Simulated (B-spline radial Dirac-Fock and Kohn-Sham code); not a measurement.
# Scattering functions of Ra²⁺

System: Ra²⁺, 1s2 2s2 2p6 3s2 3p6 3d10 4s2 4p6 4d10 4f14 5s2 5p6 5d10 6s2 6p6, inside a Watson sphere of charge -2 and radius 2.7 Å (a model of the Madelung potential; inside it an electron's potential energy is raised by 10.7 eV).

Input of the calculation (task.json; shells as n, l, electrons):

```json
{"items": [{
  "Z": 88,
  "q": 2,
  "cfg": [[1, 0, 2], [2, 0, 2], [2, 1, 6], [3, 0, 2], [3, 1, 6], [3, 2, 10], [4, 0, 2], [4, 1, 6], [4, 2, 10], [4, 3, 14], [5, 0, 2], [5, 1, 6], [5, 2, 10], [6, 0, 2], [6, 1, 6]],
  "A": 226,
  "rrms": 5.7211,
  "watson": [-2, 2.7],
  "do": ["scatter"],
  "s": [0.0, 0.05, 0.1, 0.15, 0.2, 0.25, 0.3, 0.35, 0.4, 0.45, 0.5, 0.6, 0.7, 0.8, 0.9, 1.0, 1.1, 1.2, 1.4, 1.6, 1.8, 2.0, 2.5, 3.0, 3.5, 4.0, 5.0, 6.0],
  "pz": [0, 0.1, 0.2, 0.3, 0.4, 0.5, 0.6, 0.8, 1.0, 1.2, 1.4, 1.6, 1.8, 2.0, 2.5, 3.0, 4.0, 5.0, 7.0, 10.0, 15.0, 20.0, 30.0, 40.0, 60.0, 100.0],
  "hv_scatter": [5000, 8047.8, 20000, 30000, 100000, 200000, 500000, 1000000]
}]}
```

Run with: `python xray_run.py task.json out`

Level of theory: Dirac-Fock orbitals of the configuration average with a finite nucleus; a radial atomic solver. f₀ is the Fourier transform of the spherical electron density, S the Waller-Hartree incoherent function, and s = sin θ/λ.

| s (Å⁻¹) | f₀ | S |
| --- | --- | --- |
| 0 | 86.000 | 0.000 |
| 0.05 | 84.956 | 1.059 |
| 0.1 | 82.110 | 3.627 |
| 0.15 | 78.149 | 6.680 |
| 0.2 | 73.800 | 9.731 |
| 0.25 | 69.562 | 12.684 |
| 0.3 | 65.657 | 15.437 |
| 0.35 | 62.111 | 17.900 |
| 0.4 | 58.868 | 20.100 |
| 0.45 | 55.865 | 22.136 |
| 0.5 | 53.058 | 24.090 |
| 0.6 | 47.955 | 27.861 |
| 0.7 | 43.503 | 31.410 |
| 0.8 | 39.659 | 34.678 |
| 0.9 | 36.330 | 37.630 |
| 1 | 33.405 | 40.247 |
| 1.1 | 30.789 | 42.552 |
| 1.2 | 28.419 | 44.606 |
| 1.4 | 24.313 | 48.216 |
| 1.6 | 21.014 | 51.426 |
| 1.8 | 18.488 | 54.362 |
| 2 | 16.619 | 57.068 |
| 2.5 | 13.699 | 62.847 |
| 3 | 11.643 | 67.148 |
| 3.5 | 9.733 | 70.247 |
| 4 | 8.060 | 72.578 |
| 5 | 5.870 | 75.955 |
| 6 | 4.837 | 78.303 |

f₀ starts at the number of electrons, 86, and has fallen to half at s ≈ 0.71 Å⁻¹. The sum of ⟨r²⟩ over the electrons is 58.09 bohr².
